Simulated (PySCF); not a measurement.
Predicted microwave data (PBE0-D3(BJ)/def2-SVP geometry optimisation, gas phase (PySCF 2.14.0)) for one isomer of C3H6B2:

```
Rotational constants : A = 18660, B = 2738, C = 2634 MHz
Dipole components    : |μa| = 1.63 D, |μb| = 0.00 D, |μc| = 0.14 D
Inertial defect      : -19.77 u·Å²
κ                    : -0.99
```

Question: Which structure is it? (One computed conformer of each.)
A. `[BH2:1][BH:2][CH:3]1[CH:4]=[CH:5]1` with B1–B2–C3–C4 150°
B. `[BH2:1][CH:2]([BH2:3])[C:4]#[CH:5]` with H–B1–C2–B3 58° and -121°, B1–C2–B3–H 122° and -58°
C. `[BH2:1][CH2:2][BH:3][C:4]#[CH:5]` with H–B1–C2–B3 91° and -87°, B1–C2–B3–C4 -87°

Answer: A. It is BBC1C=C1, a near-prolate asymmetric top, point group Cs. The candidates at the same level (rigid rotor, commonest isotopes):

```
  SMILES  A (MHz)  B (MHz)  C (MHz)  μa (D)  μb (D)  μc (D)  Δ (u·Å²)  point group                        rotor
BBC1C=C1    18660     2738     2634    1.63    0.00    0.14    -19.77           Cs  near-prolate asymmetric top
BC(B)C#C     9647     3720     2860    0.30    0.00    0.60    -11.55           Cs               asymmetric top
  BCBC#C    13271     2703     2482    0.61    0.02    0.78    -21.40           C1  near-prolate asymmetric top
```

`BC(B)C#C` has A 48 % too low; `BCBC#C` has A 29 % too low. In the right answer the mirror of this Cs structure is the ac plane, so μb vanishes by symmetry. No structure here is proved a minimum.

Time and hardware: 3 timed runs behind this (PBE0-D3(BJ)/def2-SVP geometry optimisation; inputs of 11 atoms) took 18 to 38 s of wall time each, on one thread of Arm Neoverse N1 or Arm Neoverse V2. The hosts were shared with other jobs.
